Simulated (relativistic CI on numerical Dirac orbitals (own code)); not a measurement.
**What each ingredient does to the levels of Hs33+**

Base calculation: Dirac-Coulomb-Breit CI, KLI orbitals optimised for each configuration, model QED, unscaled Slater integrals.

Configurations in the expansion (outside the closed core [Kr] 4d10): 4f¹⁴5s²5p⁶5d⁷, 4f¹⁴5s²5p⁶5d⁶5f, 4f¹⁴5s²5p⁵5d⁸, 4f¹⁴5s²5p⁶5d⁶6s, 4f¹⁴5s²5p⁶5d⁶5g, 4f¹⁴5s²5p⁵5d⁷5f, 4f¹⁴5s5p⁶5d⁸, 4f¹⁴5s²5p⁶5d⁵5f6s, 4f¹⁴5s²5p⁶5d⁶6p, 4f¹⁴5s²5p⁵5d⁷5g, 4f¹⁴5s5p⁶5d⁷5f, 4f¹⁴5s²5p⁶5d⁵6s6p, 4f¹⁴5s²5p⁶5d⁶6d, 4f¹⁴5s²5p⁵5d⁷6s, 4f¹⁴5s²5p⁶5d⁶7s, 4f¹⁴5s5p⁶5d⁷6s, 4f¹³5s²5p⁶5d⁸, 4f¹⁴5s²5p⁶5d⁵6s², 4f¹⁴5s²5p⁶5d⁴5f6s², 4f¹⁴5s²5p⁶5d⁴5g6s², 4f¹⁴5s²5p⁵5d⁵5f6s², 4f¹⁴5p⁶5d⁹, 4f¹⁴5p⁵5d¹⁰, 4f¹⁴5p⁵5d⁹5f. Double excitations out of closed p, d and f shells are left out; levels of such configurations are missing from the list, as are those of other unlisted configurations, and high levels can miss mixing partners. These lack a partner that the ground configuration has and come out too high: 4f¹⁴5s²5p⁵5d⁷5g, 4f¹⁴5s²5p⁵5d⁷6s, 4f¹³5s²5p⁶5d⁸.

The lowest level and the first level of each name with at least 55 % of one term (blank where a level has no safe partner in the second run):

| Level | Base (cm⁻¹) | Shift (cm⁻¹) |
| --- | --- | --- |
| 4f¹⁴5s²5p⁶5d⁷ ⁴F9/2 | 0 | 0 |
| 4f¹⁴5s²5p⁶5d⁷ ⁴F7/2 | 234642 | +3503 |
| 4f¹⁴5s²5p⁶5d⁷ ⁴P5/2 | 263573 | +3429 |
| 4f¹⁴5s²5p⁶5d⁷ ²H11/2 | 273483 | +4002 |
| 4f¹⁴5s²5p⁶5d⁷ ²F7/2 | 290939 | +3700 |
| 4f¹⁴5s²5p⁶5d⁷ ²F5/2 | 299079 | +3486 |
| 4f¹⁴5s²5p⁶5d⁷ ²D3/2 | 350576 | +3325 |
| 4f¹⁴5s²5p⁶5d⁷ ⁴F5/2 | 489341 | +7016 |
| 4f¹⁴5s²5p⁶5d⁷ ²H9/2 | 512554 | +7491 |
| 4f¹⁴5s²5p⁵5d⁸ ⁴G°11/2 | 1482546 | +6142 |

At this charge energies of transitions that change n are usually good to better than 1 %, and those within a shell (Δn = 0) to a few per cent. Terms inside the open d or f shell come out 10 to 20 % too wide with unscaled integrals.

Problem. One thing was changed in a second run, which moved the levels as shown. Which?
A. P86 correlation estimate
B. QED terms removed
C. configuration mixing switched off
D. Breit term removed

Solution. D. Breit term removed. The Breit term mainly narrows fine-structure intervals, so removing it widens them.

LS names give the leading component of a level, which can be under half, so a name can repeat, a term be missing and a line seem to break the LS rules.

Run times: of two timed runs behind this, the shorter took 9.5 s of wall time and the longer 11 s, on one thread of Arm Neoverse V2. The hosts were shared with other jobs.
